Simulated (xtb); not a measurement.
C8H14Pt, charge -1, doublet, at the geometry of the source list (GFN-xTB shapes and energies of metal compounds can be far from the true ones) (the multiplicity is a formal guess); GFN2-xTB in xtb 6.7.1.

Here is a job for xtb.
```
$ xtb mol.xyz --gfn 2 --chrg -1 --uhf 1 --hess --json

# file mol.xyz
23

Pt     0.16180000     0.05100000     0.01550000
C     -1.39160000    -1.62860000     0.38650000
C     -1.37300000    -1.34080000    -1.00580000
C     -1.84130000    -0.01870000    -1.17920000
C     -2.10100000     0.53040000     0.09820000
C     -1.84340000    -0.47870000     1.06440000
H     -1.23010000    -2.59980000     0.82940000
H     -1.21520000    -2.06330000    -1.79310000
H     -2.05930000     0.45690000    -2.12360000
H     -2.59460000     1.47210000     0.28690000
H     -2.07700000    -0.41960000     2.11710000
C      0.96750000     1.21530000     1.51580000
H      0.85600000     0.66300000     2.45400000
H      0.37610000     2.13480000     1.57180000
H      2.01590000     1.48720000     1.39820000
C      1.14640000     1.26460000    -1.32800000
H      0.61060000     2.21940000    -1.36410000
H      1.07810000     0.77940000    -2.30750000
H      2.19560000     1.46660000    -1.11470000
C      1.86210000    -1.11470000     0.10710000
H      1.87550000    -1.74680000    -0.78490000
H      1.77310000    -1.75130000     0.99200000
H      2.80770000    -0.57850000     0.16400000
```

Question: What does xtb print? Leave out banner, timings and long lists.

Answer: 
```
   ID    Z sym.   atoms
    1   78 Pt     1
    2    6 C      2-6, 12, 16, 20
    3    1 H      7-11, 13-15, 17-19, 21-23

           -------------------------------------------------
          |                Calculation Setup                |
           -------------------------------------------------

molecular fragmentation (1/2 indicates fragments):
11111111111111111112222
# atoms in fragment 1/2:    19     4
 fragment masses (1/2) :      290.25       15.03
CMA distance (Bohr)    :   4.550
constraining FC (au)   :  0.0500

           -------------------------------------------------
          |                 G F N 2 - x T B                 |
           -------------------------------------------------

          ...................................................
          :                      SETUP                      :
          :.................................................:
          :  # basis functions                  56          :
          :  # atomic orbitals                  55          :
          :  # shells                           33          :
          :  # electrons                        57          :
          :  max. iterations                   250          :
          :  Hamiltonian                  GFN2-xTB          :
          :  restarted?                      false          :
          :  GBSA solvation                  false          :
          :  PC potential                    false          :
          :  electronic temp.          300.0000000     K    :
          :  accuracy                    1.0000000          :
          :  -> integral cutoff          0.2500000E+02      :
          :  -> integral neglect         0.1000000E-07      :
          :  -> SCF convergence          0.1000000E-05 Eh   :
          :  -> wf. convergence          0.1000000E-03 e    :
          :  Broyden damping             0.4000000          :
          :  net charge                         -1          :
          :  unpaired electrons                  1          :
          ...................................................

 iter      E             dE          RMSdq      gap      omega  full diag
   1    -29.1269111 -0.291269E+02  0.552E+00    0.05       0.0  T
   2    -29.2776767 -0.150766E+00  0.232E+00    0.09       1.0  T
   3    -29.2588568  0.188198E-01  0.189E+00    0.36       1.0  T
   4    -29.2829933 -0.241365E-01  0.108E+00    0.07       1.0  T
   5    -29.2870310 -0.403764E-02  0.714E-01    0.10       1.0  T
   6    -29.2922324 -0.520143E-02  0.278E-01    0.02       1.0  T
   7    -29.2888201  0.341234E-02  0.499E-01    0.06       1.0  T
   8    -29.2924509 -0.363087E-02  0.918E-02    0.01       1.0  T
   9    -29.2924429  0.801301E-05  0.620E-02    0.02       1.0  T
  10    -29.2924643 -0.214063E-04  0.332E-02    0.02       1.0  T
  11    -29.2924762 -0.119011E-04  0.601E-03    0.02       3.5  T
  12    -29.2924766 -0.315554E-06  0.151E-03    0.02      13.8  T
  13    -29.2924766 -0.100937E-07  0.112E-03    0.02      18.6  T
  14    -29.2924766 -0.260500E-08  0.472E-04    0.02      44.2  T
  15    -29.2924766 -0.440856E-10  0.240E-04    0.02      86.8  T

   *** convergence criteria satisfied after 15 iterations ***

         :::::::::::::::::::::::::::::::::::::::::::::::::::::
         ::                     SUMMARY                     ::
         :::::::::::::::::::::::::::::::::::::::::::::::::::::
         :: total energy             -28.892880368757 Eh    ::
         :: gradient norm              0.063033345636 Eh/a0 ::
         :: HOMO-LUMO gap              0.016056168884 eV    ::
         ::.................................................::
         :: SCC energy               -29.292270488291 Eh    ::
         :: -> isotropic ES            0.109738955094 Eh    ::
         :: -> anisotropic ES          0.017746705206 Eh    ::
         :: -> anisotropic XC          0.008196482162 Eh    ::
         :: -> dispersion             -0.022830954267 Eh    ::
         :: repulsion energy           0.399390119534 Eh    ::
         :: add. restraining           0.000000000000 Eh    ::
         :: total charge              -1.000000000000 e     ::
         :::::::::::::::::::::::::::::::::::::::::::::::::::::

           -------------------------------------------------
          |                Numerical Hessian                |
           -------------------------------------------------
step length          :   0.00500
SCC accuracy         :   0.30000
Hessian scale factor :   1.00000
frozen atoms in %    :   0.00000    0
RMS gradient         :   0.06303 !! INCOMPLETELY OPTIMIZED GEOMETRY !!
estimated CPU  time      0.05 min

writing file <hessian>.

 projected vibrational frequencies (cm⁻¹)
eigval :       -0.00    -0.00    -0.00     0.00     0.00     0.00
eigval :     -906.09  -865.44  -106.42   -86.47   -82.73   -14.47
eigval :       67.07    89.33    98.57   130.25   169.04   170.25
eigval :      173.33   270.16   509.58   515.60   586.26   602.43
eigval :      617.37   624.52   653.08   666.55   688.06   703.55
eigval :      709.45   714.91   754.93   755.59   794.43   795.55
eigval :     1021.52  1022.41  1060.59  1061.49  1149.31  1166.61
eigval :     1175.45  1216.23  1231.92  1328.38  1331.31  1406.98
eigval :     1414.34  1494.12  1495.48  1504.35  1506.52  1514.85
eigval :     1516.26  2913.11  2917.91  2925.82  2927.98  2935.47
eigval :     2939.57  2977.77  2983.72  3001.12  3048.38  3049.11
eigval :     3063.60  3066.53  3080.80
           -------------------------------------------------
          |                Property Printout                |
           -------------------------------------------------

    * Orbital Energies and Occupations

         #    Occupation            Energy/Eh            Energy/eV
      -------------------------------------------------------------
         1        2.0000           -0.4847047             -13.1895
       ...           ...                  ...                  ...
[...]
   9:  0.19  10:  0.82  11:  0.58  12:  0.03  13:  0.09  14:  2.42  15:  3.23  16: 12.47
  17:  1.19  18:  4.58  19:  0.26  20: 39.53  21: 20.10  22:  0.53  23: 65.81  24: 17.71
  25: 23.59  26: 18.02  27: 10.32  28: 10.44  29:  6.70  30:  6.43  31: 14.60  32:  2.76
  33:  1.13  34:  1.06  35:  0.03  36:  0.02  37:  2.93  38:  7.77  39:  0.98  40:  0.07
  41:  6.68  42: 34.78  43: 34.68  44:  0.51  45: 52.68  46:  5.73  47: 14.78  48: 28.73
  49: 42.72  50:  1.95  51:  1.74  52:  0.06  53:  0.40  54:  0.18  55:  1.32  56: 24.06
  57: 69.94  58: 99.75  59: 65.26  60:103.71  61:111.01  62:  8.60  63: 24.06  64:238.70
  65:  9.68  66:  4.68  67:250.20  68:234.66  69: 46.89
 Raman intensities (Ä⁴*amu⁻¹)
   1:  0.00   2:  0.00   3:  0.00   4:  0.00   5:  0.00   6:  0.00   7:  0.00   8:  0.00
   9:  0.00  10:  0.00  11:  0.00  12:  0.00  13:  0.00  14:  0.00  15:  0.00  16:  0.00
  17:  0.00  18:  0.00  19:  0.00  20:  0.00  21:  0.00  22:  0.00  23:  0.00  24:  0.00
  25:  0.00  26:  0.00  27:  0.00  28:  0.00  29:  0.00  30:  0.00  31:  0.00  32:  0.00
  33:  0.00  34:  0.00  35:  0.00  36:  0.00  37:  0.00  38:  0.00  39:  0.00  40:  0.00
  41:  0.00  42:  0.00  43:  0.00  44:  0.00  45:  0.00  46:  0.00  47:  0.00  48:  0.00
  49:  0.00  50:  0.00  51:  0.00  52:  0.00  53:  0.00  54:  0.00  55:  0.00  56:  0.00
  57:  0.00  58:  0.00  59:  0.00  60:  0.00  61:  0.00  62:  0.00  63:  0.00  64:  0.00
  65:  0.00  66:  0.00  67:  0.00  68:  0.00  69:  0.00
 output can be read by thermo (or use thermo option).
 writing <g98.out> molden fake output.
 recommended (thermochemical) frequency scaling factor: 1.0
           -------------------------------------------------
          |             Thermodynamic Functions             |
           -------------------------------------------------

c1  symmetry found (for desy threshold:  0.10E+00) used in thermo
 inverting freq            6   14.465224406752846

          ...................................................
          :                      SETUP                      :
          :.................................................:
          :  # frequencies                          58      :
          :  # imaginary freq.                       5      :
          :  linear?                             false      :
          :  only rotor calc.                    false      :
          :  symmetry                               c1      :
          :  rotational number                       1      :
          :  scaling factor                  1.0000000      :
          :  rotor cutoff                   50.0000000 cm⁻¹ :
          :  imag. cutoff                  -20.0000000 cm⁻¹ :
          :.................................................:

    mode    ω/cm⁻¹     T·S(HO)/kcal·mol⁻¹    T·S(FR)/kcal·mol⁻¹   T·S(vib)
   ------------------------------------------------------------------------
       1     14.47    -2.16983 (  0.70%)    -1.42307 ( 99.30%)    -1.42826
       2     67.07    -1.26339 ( 76.41%)    -0.96933 ( 23.59%)    -1.19401
       3     89.33    -1.09559 ( 91.06%)    -0.88448 (  8.94%)    -1.07673
       4     98.57    -1.03827 ( 93.79%)    -0.85534 (  6.21%)    -1.02691
       5    130.25    -0.87728 ( 97.87%)    -0.77283 (  2.13%)    -0.87506
       6    169.04    -0.72930 ( 99.24%)    -0.69561 (  0.76%)    -0.72904
       7    170.25    -0.72532 ( 99.26%)    -0.69351 (  0.74%)    -0.72509
       8    173.33    -0.71529 ( 99.31%)    -0.68820 (  0.69%)    -0.71510
       9    270.16    -0.47559 ( 99.88%)    -0.55674 (  0.12%)    -0.47569
   ------------------------------------------------------------------------

   temp. (K)  partition function   enthalpy   heat capacity  entropy
                                   cal/mol     cal/K/mol   cal/K/mol   J/K/mol
 298.15  VIB  0.145E+05             5361.845     33.455     34.189
         ROT  0.541E+06              888.752      2.981     29.214
         INT  0.782E+10             6250.597     36.436     63.404
         TR   0.516E+28             1481.254      4.968     43.025
         TOT                        7731.8511    41.4044   106.4288   445.2983

       T/K    H(0)-H(T)+PV         H(T)/Eh          T*S/Eh         G(T)/Eh
   ------------------------------------------------------------------------
    298.15    0.123215E-01    0.190755E+00    0.505678E-01    0.140187E+00
   ------------------------------------------------------------------------

         :::::::::::::::::::::::::::::::::::::::::::::::::::::
         ::                  THERMODYNAMIC                  ::
         :::::::::::::::::::::::::::::::::::::::::::::::::::::
         :: total free energy         -28.752693007778 Eh   ::
         ::.................................................::
         :: total energy              -28.892880369387 Eh   ::
         :: zero point energy           0.178433647816 Eh   ::
         :: G(RRHO) w/o ZPVE           -0.038246286207 Eh   ::
         :: G(RRHO) contrib.            0.140187361609 Eh   ::
         :::::::::::::::::::::::::::::::::::::::::::::::::::::
imag cut-off (cm-1) :    5.00
 found            6  significant imaginary frequencies
 writing imag mode distorted coords to xtbhess.xyz
 for further optimization.

           -------------------------------------------------
          | TOTAL ENERGY              -28.892880369387 Eh   |
          | TOTAL ENTHALPY            -28.702125232498 Eh   |
          | TOTAL FREE ENERGY         -28.752693007778 Eh   |
          | GRADIENT NORM               0.063031037688 Eh/α |
          | HOMO-LUMO GAP               0.016038175144 eV   |
           -------------------------------------------------
########################################################################
[WARNING] Runtime exception occurred
-1- hessian_numhess: Hessian on incompletely optimized geometry!
########################################################################

normal termination of xtb
```
